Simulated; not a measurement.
Reactions of `[NH2][Zn][CH2]C=O`.

Calculated with an electronic-structure code (gas phase, PBE0-D4/def2-TZVP geometries, no zero-point term in ΔE). CBS: MP2 limit from def2 TZ/QZ plus the TZ coupled-cluster correction, frozen cores. This one scheme is used for every species. Functionals use def2-TZVPP. B3LYP here is the variant with VWN-RPA as its local correlation; programs differ in this. For Br, Ge outer-core shells are correlated without core-valence functions, which leaves a few kJ/mol of doubt a bond. Scalar relativity is left out up to krypton. Each species was taken in one conformer, which may not be the lowest.

| reaction | CCSD(T)/CBS(def2) (kcal/mol) |
| --- | --- |
| `[NH2][Zn][CH2]C=O` + `C=N` → `C=NC=O` + `[CH3][Zn][NH2]` | 0.3 |
| `[NH2][Zn][CH2]C=O` + `[AlH2][NH][SiH3]` → `O=C[N]([AlH2])[SiH3]` + `[CH3][Zn][NH2]` | -6.1 |
| `[NH2][Zn][CH2]C=O` + `O[SiH2]S` → `[NH2][Zn][SH]` + `O=CC[SiH2]O` | -9.0 |
| `[NH2][Zn][CH2]C=O` + `OCF` → `O=CCOCF` + `[NH2][ZnH]` | 21.4 |
| `[NH2][Zn][CH2]C=O` + `CB1B[SiH2]1` → `[CH3][Zn][CH2]C=O` + `NB1B[SiH2]1` | ? |
| `[NH2][Zn][CH2]C=O` + HBr → `[NH2][Zn][Br]` + `CC=O` | -35.9 |
| `[NH2][Zn][CH2]C=O` + `OCF` → `[NH2][Zn][CH2]F` + `O=CCO` | ? |
| `[NH2][Zn][CH2]C=O` + `CC(C)C` → `O=C[CH2][ZnH]` + `CC(C)CN` | ? |
| `[NH2][Zn][CH2]C=O` + `NB(F)F` → `[NH2][Zn][NH2]` + `O=CCB(F)F` | 22.4 |
| `[NH2][Zn][CH2]C=O` + `[GeH3][Br]` → `[NH2][Zn][Br]` + `O=C[CH2][GeH3]` | -15.2 |

Q: Fill in the missing values. (An estimate is asked.)

A: The calculation gave: `[NH2][Zn][CH2]C=O` + `CB1B[SiH2]1` → `[CH3][Zn][CH2]C=O` + `NB1B[SiH2]1`: -15.0 kcal/mol; `[NH2][Zn][CH2]C=O` + `OCF` → `[NH2][Zn][CH2]F` + `O=CCO`: +18.0 kcal/mol; `[NH2][Zn][CH2]C=O` + `CC(C)C` → `O=C[CH2][ZnH]` + `CC(C)CN`: +23.5 kcal/mol.

Largest T1 diagnostic: 0.016, for `C=NC=O`.

Wall times of runs on species here (2 to 16 atoms): PBE0-D4/def2-TZVPP single point (28 runs), 0.5 to 4.7 s each on 2 to 4 threads, plus one NVIDIA H100 GPU for one of the runs; PBE0-D4/def2-TZVP vibrational analysis (20 runs), 3.5 s to 4.1 min each on 2 to 4 threads. They ran on various AMD EPYC, Arm Neoverse and Intel Xeon processors (where recorded). Some hosts and some GPUs were shared with other jobs. The program was a development build.
